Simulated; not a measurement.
`FC=C(F)F` and `F/C=C\C=C(F)F` differ in one atom or group.

PBE0-D4/def2-TZVP geometries, multiplicity 1. Each molecule was computed in one conformer, which needn't be the lowest.

```tsv
property	`FC=C(F)F`
HOMO–LUMO gap (PBE/def2-TZVPP) / eV	5.70
zero-point energy (PBE0-D4/def2-TZVP) / kJ/mol	78.0
HOMO–LUMO gap (B3LYP/def2-TZVPP) / eV	7.63
size of the dipole moment (ωB97M-V/def2-TZVPP) / D	1.22
LUMO energy (B3LYP/def2-TZVPP) / eV	0.27
LUMO energy (PBE/def2-TZVPP) / eV	-0.44
```

Problem. Give the same properties after the change, and the shifts. (Best estimate.)

Solution. Computed: 
```csv
property,`F/C=C\C=C(F)F`,shift
HOMO–LUMO gap (PBE/def2-TZVPP) / eV,3.99,-1.71
zero-point energy (PBE0-D4/def2-TZVP) / kJ/mol,166.8,88.8
HOMO–LUMO gap (B3LYP/def2-TZVPP) / eV,5.59,-2.04
size of the dipole moment (ωB97M-V/def2-TZVPP) / D,1.13,-0.09
LUMO energy (B3LYP/def2-TZVPP) / eV,-0.94,-1.21
LUMO energy (PBE/def2-TZVPP) / eV,-1.58,-1.14
```

With PBE0 the HOMO rises by 0.85 eV and the LUMO falls by 1.29 eV, so the gap narrows by about 2.14 eV. PBE moves the HOMO by 0.57 eV and ωB97M-V by 1.04 eV. The zero-point energy changes by 88.8 kJ/mol with +12 modes. Dipoles are sizes alone; their direction can turn.

B3LYP here is the variant with VWN-RPA as its local correlation; programs differ in this.

Positive LUMOs are unbound, so they and the gaps depend on the basis.

Wall times of runs on species here (6 to 10 atoms): PBE0-D4/def2-TZVPP single point (2 runs), 1.4 to 3 s each; B97M-V/def2-TZVPP single point (2 runs), 3.8 to 9.5 s each; PBE0-D4/def2-TZVP relaxation (2 runs), 12 to 24 s each; PBE0-D4/def2-TZVP vibrational analysis (2 runs), 42 s to 3 min each. They ran on 2 to 4 threads of Arm Neoverse V1 (where recorded). Some hosts were shared, so the times are rough. The program was a development build.
